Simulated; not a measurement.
Reaction (atomization): `C[SiH](N)[SeH]` → C• + 7 H• + N• + Se• + Si•

Calculated with an electronic-structure code (gas phase, PBE0-D4/def2-TZVP geometries, no zero-point term in ΔE). CCSD(T)/CBS is the MP2 limit (def2-TZVPP, def2-QZVPP) plus CCSD(T) − MP2 in def2-TZVPP, frozen cores. This one scheme is used for every species, atoms too. Functionals use def2-TZVPP. B3LYP here is the variant with VWN-RPA as its local correlation; programs differ in this. No spin–orbit coupling; open shells (•) take unrestricted orbitals. Spin–orbit coupling would lower the free atoms: a little for C, Si; clearly for Se. For Se outer-core shells are correlated without core-valence functions, so the limit isn't a true one: a few kJ/mol of doubt a bond, and 10 to 20 or more in all where bonds break to atoms. Scalar relativity is left out up to krypton. One conformer a species, not always the lowest.

Q: What is ΔE at CCSD(T)/CBS? (Best estimate.)

A: Computed: +38.78 eV.

Q: What do these levels give: B3LYP-D4, ωB97X-V, ωB97M-V, PBE, r2SCAN, PBE0, B3LYP, MP2/def2-TZVPP, SCS-MP2/def2-TZVPP, HF/def2-QZVPP, MP2/def2-QZVPP, SCS-MP2/def2-QZVPP? (An estimate is asked.)

A: the program gave: B3LYP-D4 38.69, ωB97X-V 38.84, ωB97M-V 38.72, PBE 38.74, r2SCAN 38.56, PBE0 38.31, B3LYP 38.28, MP2/def2-TZVPP 37.82, SCS-MP2/def2-TZVPP 37.95, HF/def2-QZVPP 27.96, MP2/def2-QZVPP 38.50, SCS-MP2/def2-QZVPP 38.72 eV.

Largest T1 diagnostic among the species: 0.012.

The D4 term adds +0.41 eV with B3LYP and +0.21 eV with PBE0; it sums over pairs of atoms, weighted by their polarisabilities, and B3LYP, whose exchange is more repulsive, gets the larger term. From PBE to PBE0 (25 % exact exchange), in def2-TZVPP and without D4, ΔE moves by −0.43 eV: exact exchange takes away binding that semilocal exchange gives to molecules.

For atomizations the MP2-based limit and the directly extrapolated one differ by several kJ/mol either way, and by 10 to 25 for some Ge, Se and Sn compounds, so smaller differences from it don't rank the levels.

Wall-clock times of runs on species here (11 atoms): PBE0-D4/def2-TZVPP single point, 3.1 s; B3LYP-D4/def2-TZVPP single point, 4.8 s; wB97X-V/def2-TZVPP single point, 8 s; MP2/def2-QZVPP single point, 23 s; PBE0-D4/def2-TZVP relaxation, 32 s; CCSD(T)/def2-TZVPP single point, 2.7 min. They ran on 4 threads of Arm Neoverse V2. The hosts were shared with other jobs. The program was a development build.
